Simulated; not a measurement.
Reactions of AlClH₄Si (`[AlH2][SiH2]Cl`).

Calculated with an electronic-structure code (gas phase, PBE0-D4/def2-TZVP geometries, no zero-point term in ΔE). CCSD(T)/CBS is the MP2 limit (def2-TZVPP, def2-QZVPP) plus CCSD(T) − MP2 in def2-TZVPP, frozen cores. This one scheme is used for every species. DFT in def2-TZVPP. def2 core potentials past Kr. For Ga, Te outer-core shells are correlated without core-valence functions, which leaves a few kJ/mol of doubt a bond. Scalar relativity is left out up to krypton. Each species was taken in one conformer, which may not be the lowest. Close contacts that the SMILES don't draw, and that count in the energies: Al···Te 2.86 Å in `O=C[Te][SiH2][AlH2]`.

| reaction | HF/CBS(def2) (kcal/mol) | CCSD/CBS(def2) (kcal/mol) | ωB97X-V (kcal/mol) |
| --- | --- | --- | --- |
| `[AlH2][SiH2]Cl` + `[OH][GaH2]` → `[AlH2][O][GaH2]` + `[SiH3]Cl` | -42.7 | -37.6 | -36.8 |
| `[AlH2][SiH2]Cl` + NH₃ → `N[SiH2][AlH2]` + HCl | 13.9 | 13.6 | 13.4 |
| `[AlH2][SiH2]Cl` + `[NH2][AlH2]` → `[AlH2][NH][AlH2]` + `[SiH3]Cl` | -26.3 | -24.1 | -23.4 |
| `[AlH2][SiH2]Cl` + `CO[SiH2]S` → `CO[SiH2]S[SiH2]Cl` + `[AlH3]` | -14.7 | -16.2 | -16.6 |
| `[AlH2][SiH2]Cl` + ethylene → `C=C[SiH2][AlH2]` + HCl | 25.8 | 22.7 | 22.4 |
| `[AlH2][SiH2]Cl` + `O=C[TeH]` → `O=C[Te][SiH2][AlH2]` + HCl | 12.5 | 1.3 | 2.8 |
| `[AlH2][SiH2]Cl` + `F[Si](F)(S)Cl` → `F[Si](F)(Cl)S[SiH2]Cl` + `[AlH3]` | -13.9 | -14.6 | -14.9 |
| `[AlH2][SiH2]Cl` + `C=C[SiH](N)Cl` → `C=C[SiH](Cl)N[SiH2]Cl` + `[AlH3]` | -17.7 | -15.8 | -15.6 |
| `[AlH2][SiH2]Cl` + trifluoromethane → `FC(F)(F)[SiH2]Cl` + `[AlH3]` | 10.1 | 9.4 | 8.1 |
| `[AlH2][SiH2]Cl` + `BNCC` → `BN(CC)[SiH2]Cl` + `[AlH3]` | -12.0 | -11.4 | -11.0 |

Question: Give the CCSD(T)/CBS values in the same order. (An estimate is asked.)

Answer: Computed: -37.1, 13.7, -24.1, -16.9, 22.1, -1.0, -15.1, -15.9, 9.2, -11.6 kcal/mol.

Largest T1 diagnostic: 0.016, for `O=C[TeH]`.

Wall times of runs on species here (2 to 15 atoms): PBE0-D4/def2-TZVPP single point (24 runs), 0.2 to 8 s each on 2 to 4 threads, plus one NVIDIA H100 GPU for 4 of the runs; PBE0-D4/def2-TZVP vibrational analysis (20 runs), 1.5 s to 3.6 min each on 2 to 4 threads, plus one NVIDIA H100 GPU for one of the runs. They ran on various AMD EPYC, Arm Neoverse and Intel Xeon processors (where recorded). Some hosts and some GPUs were shared with other jobs. The program was a development build.
